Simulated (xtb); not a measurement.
C₃H₉OSi, charge +1, singlet, from a rough starting geometry (a state made from the parent by changing its charge); xtb 6.7.1 with GFN2-xTB.

Input for xtb:
```
$ xtb mol.xyz --gfn 2 --chrg 1 --opt vtight --json

# file mol.xyz
14

C      2.31266098    -0.72555195     0.18121823
O      1.16656162     0.01841862     0.26560611
Si    -0.38990707     0.26947218    -0.05123348
C     -0.85742045     1.99674290     0.40164941
C     -1.50940777    -1.17263964    -0.68435550
H      2.04694909    -1.74314895    -0.21093656
H      2.63741104    -0.85917409     1.21565713
H      3.03581750    -0.23999567    -0.42633138
H     -1.59889185     2.41842281    -0.32609966
H     -1.39917865     1.97954669     1.34783873
H     -0.02822347     2.66739776     0.45297527
H     -2.15140180    -1.57228560     0.20169482
H     -0.91566206    -2.03192268    -1.02348410
H     -2.15201537    -0.83340438    -1.40230838
```

Question: What does xtb print? Leave out banner, timings and long lists.

Answer: 
```
   ID    Z sym.   atoms
    1    6 C      1, 4, 5
    2    8 O      2
    3   14 Si     3
    4    1 H      6-14

           -------------------------------------------------
          |                Calculation Setup                |
           -------------------------------------------------

           -------------------------------------------------
          |                 G F N 2 - x T B                 |
           -------------------------------------------------

          ...................................................
          :                      SETUP                      :
          :.................................................:
          :  # basis functions                  35          :
          :  # atomic orbitals                  34          :
          :  # shells                           20          :
          :  # electrons                        30          :
          :  max. iterations                   250          :
          :  Hamiltonian                  GFN2-xTB          :
          :  restarted?                      false          :
          :  GBSA solvation                  false          :
          :  PC potential                    false          :
          :  electronic temp.          300.0000000     K    :
          :  accuracy                    1.0000000          :
          :  -> integral cutoff          0.2500000E+02      :
          :  -> integral neglect         0.1000000E-07      :
          :  -> SCF convergence          0.1000000E-05 Eh   :
          :  -> wf. convergence          0.1000000E-03 e    :
          :  Broyden damping             0.4000000          :
          :  net charge                          1          :
          :  unpaired electrons                  0          :
          ...................................................

 iter      E             dE          RMSdq      gap      omega  full diag
   1    -16.5170636 -0.165171E+02  0.616E+00    5.47       0.0  T
   2    -16.5939203 -0.768567E-01  0.605E+00    3.94       1.0  T
   3    -16.6089364 -0.150160E-01  0.423E+00    4.30       1.0  T
   4    -16.5888685  0.200678E-01  0.197E+00    3.51       1.0  T
   5    -16.6112718 -0.224033E-01  0.783E-01    4.36       1.0  T
   6    -16.6118389 -0.567058E-03  0.306E-01    4.34       1.0  T
   7    -16.6119900 -0.151090E-03  0.148E-01    4.31       1.0  T
   8    -16.6120083 -0.183502E-04  0.551E-02    4.30       1.0  T
   9    -16.6120272 -0.189032E-04  0.235E-02    4.28       1.1  T
  10    -16.6120275 -0.214490E-06  0.846E-03    4.27       3.2  T
  11    -16.6120281 -0.652245E-06  0.154E-03    4.28      17.4  T
  12    -16.6120281  0.584917E-08  0.114E-03    4.28      23.5  T
  13    -16.6120281 -0.628167E-08  0.201E-04    4.28     133.1  T
  14    -16.6120281  0.909495E-12  0.790E-05    4.28     338.3  T

   *** convergence criteria satisfied after 14 iterations ***

         :::::::::::::::::::::::::::::::::::::::::::::::::::::
         ::                     SUMMARY                     ::
         :::::::::::::::::::::::::::::::::::::::::::::::::::::
         :: total energy             -16.404700457334 Eh    ::
         :: gradient norm              0.136428303954 Eh/a0 ::
         :: HOMO-LUMO gap              4.278302803464 eV    ::
         ::.................................................::
         :: SCC energy               -16.612004851491 Eh    ::
         :: -> isotropic ES            0.107956223282 Eh    ::
         :: -> anisotropic ES         -0.012222841710 Eh    ::
         :: -> anisotropic XC         -0.000214328754 Eh    ::
         :: -> dispersion             -0.006301660793 Eh    ::
         :: repulsion energy           0.207304394157 Eh    ::
         :: add. restraining           0.000000000000 Eh    ::
         :: total charge               1.000000000000 e     ::
         :::::::::::::::::::::::::::::::::::::::::::::::::::::

      -----------------------------------------------------------
     |                   =====================                   |
     |                        A N C O P T                        |
     |                   =====================                   |
     |               Approximate Normal Coordinate               |
     |                Rational Function Optimizer                |
      -----------------------------------------------------------
      -----------------------------------------------------------
     |                   =====================                   |
     |                        A N C O P T                        |
     |                   =====================                   |
     |               Approximate Normal Coordinate               |
     |                Rational Function Optimizer                |
      -----------------------------------------------------------

          ...................................................
          :                      SETUP                      :
          :.................................................:
          :   optimization level         verytight          :
          :   max. optcycles                   280          :
          :   ANC micro-cycles                  20          :
          :   degrees of freedom                36          :
          :.................................................:
          :   RF solver                   davidson          :
          :   write xtbopt.log                true          :
          :   linear?                        false          :
          :   energy convergence         0.1000000E-06 Eh   :
          :   grad. convergence          0.2000000E-03 Eh/α :
          :   maxmium RF displ.          1.0000000          :
          :   Hlow (freq-cutoff)         0.1000000E-01      :
          :   Hmax (freq-cutoff)         5.0000000          :
          :   S6 in model hess.         20.0000000          :
          ...................................................

[...]
 * total energy  :   -16.4184480 Eh     change        0.3807238E-05 Eh
 * total energy  :   -16.4184537 Eh     change       -0.5705050E-05 Eh
 * total energy  :   -16.4184547 Eh     change       -0.1023501E-05 Eh
 * total energy  :   -16.4184562 Eh     change       -0.1508380E-05 Eh
 * total energy  :   -16.4184481 Eh     change        0.8114139E-05 Eh
 * total energy  :   -16.4184584 Eh     change       -0.1030657E-04 Eh
 * total energy  :   -16.4184590 Eh     change       -0.5756054E-06 Eh
 * total energy  :   -16.4184607 Eh     change       -0.1724022E-05 Eh
 * total energy  :   -16.4184610 Eh     change       -0.3371221E-06 Eh
 * total energy  :   -16.4184619 Eh     change       -0.8384157E-06 Eh
 * total energy  :   -16.4184620 Eh     change       -0.1043170E-06 Eh
 * total energy  :   -16.4184620 Eh     change       -0.6845594E-07 Eh
   *** GEOMETRY OPTIMIZATION CONVERGED AFTER 95 ITERATIONS ***
         :: total energy             -16.418462043414 Eh    ::
[...]
         :: repulsion energy           0.208890740939 Eh    ::
         :: add. restraining           0.000000000000 Eh    ::
         :: total charge               1.000000000000 e     ::
         :::::::::::::::::::::::::::::::::::::::::::::::::::::

           -------------------------------------------------
          |                Property Printout                |
           -------------------------------------------------

    * Orbital Energies and Occupations

         #    Occupation            Energy/Eh            Energy/eV
      -------------------------------------------------------------
         1        2.0000           -0.9754640             -26.5437
       ...           ...                  ...                  ...
         3        2.0000           -0.7862691             -21.3955
         4        2.0000           -0.7576177             -20.6158
         5        2.0000           -0.7349913             -20.0001
         6        2.0000           -0.7185685             -19.5532
         7        2.0000           -0.7115291             -19.3617
         8        2.0000           -0.6825277             -18.5725
         9        2.0000           -0.6512737             -17.7221
        10        2.0000           -0.6504505             -17.6997
        11        2.0000           -0.6438945             -17.5213
        12        2.0000           -0.6410454             -17.4437
        13        2.0000           -0.6209338             -16.8965
        14        2.0000           -0.6148176             -16.7300
        15        2.0000           -0.6013155             -16.3626 (HOMO)
        16                         -0.4333973             -11.7933 (LUMO)
        17                         -0.3635965              -9.8940
        18                         -0.3395561              -9.2398
        19                         -0.2599733              -7.0742
        20                         -0.2242080              -6.1010
        21                         -0.1729809              -4.7070
        22                         -0.0793311              -2.1587
        23                         -0.0040202              -0.1094
        24                          0.0190494               0.5184
        25                          0.0284674               0.7746
        26                          0.0443051               1.2056
       ...                                ...                  ...
        34                          0.7229182              19.6716
      -------------------------------------------------------------
                  HL-Gap            0.1679182 Eh            4.5693 eV
             Fermi-level           -0.5173564 Eh          -14.0780 eV

     #   Z          covCN         q      C6AA      α(0)
     1   6 C        3.641     0.002    20.899     6.574
     2   8 O        1.620    -0.236    17.945     5.718
     3  14 Si       2.544     0.616   170.410    28.629
     4   6 C        3.652    -0.205    24.910     7.168
     5   6 C        3.651    -0.206    24.956     7.175
     6   1 H        0.925     0.085     1.924     2.169
     7   1 H        0.925     0.093     1.855     2.130
     8   1 H        0.925     0.108     1.710     2.045
     9   1 H        0.925     0.111     1.684     2.029
    10   1 H        0.925     0.112     1.681     2.028
    11   1 H        0.924     0.140     1.461     1.890
    12   1 H        0.924     0.129     1.539     1.940
    13   1 H        0.924     0.128     1.550     1.947
    14   1 H        0.925     0.121     1.603     1.980

 Mol. C6AA /au·bohr⁶  :       1833.635050
 Mol. C8AA /au·bohr⁸  :      59446.465538
 Mol. α(0) /au        :         73.420995

Wiberg/Mayer (AO) data.
largest (>0.10) Wiberg bond orders for each atom

 ---------------------------------------------------------------------------
     #   Z sym  total        # sym  WBO       # sym  WBO       # sym  WBO
 ---------------------------------------------------------------------------
     1   6 C    3.883 --     6 H    0.977     7 H    0.971     8 H    0.970
                             2 O    0.929
     2   8 O    2.519 --     3 Si   1.465     1 C    0.929
     3  14 Si   3.774 --     2 O    1.465     5 C    1.028     4 C    1.002
     4   6 C    3.980 --     3 Si   1.002     9 H    0.955    10 H    0.954
                            11 H    0.932
     5   6 C    3.982 --     3 Si   1.028    14 H    0.952    13 H    0.934
                            12 H    0.933
     6   1 H    0.993 --     1 C    0.977
     7   1 H    0.991 --     1 C    0.971
     8   1 H    0.988 --     1 C    0.970
     9   1 H    0.988 --     4 C    0.955
    10   1 H    0.987 --     4 C    0.954
    11   1 H    0.980 --     4 C    0.932
    12   1 H    0.983 --     5 C    0.933
    13   1 H    0.984 --     5 C    0.934
    14   1 H    0.985 --     5 C    0.952
 ---------------------------------------------------------------------------

Topologies differ in total number of bonds
Writing topology from bond orders to xtbtopo.mol

molecular dipole:
                 x           y           z       tot (Debye)
 q only:       -0.484      -0.004      -0.111
   full:       -0.576      -0.059      -0.141       1.516
molecular quadrupole (traceless):
                xx          xy          yy          xz          yz          zz
 q only:        4.736      -3.100       2.176       1.743       1.753      -6.912
  q+dip:        3.604      -1.818       2.723       1.738       2.038      -6.327
   full:        3.554      -3.241       1.135       0.993       0.872      -4.688

optimized geometry written to: xtbopt.xyz

           -------------------------------------------------
          | TOTAL ENERGY              -16.418462043414 Eh   |
          | GRADIENT NORM               0.000077814543 Eh/α |
          | HOMO-LUMO GAP               4.569287080713 eV   |
           -------------------------------------------------

normal termination of xtb
```
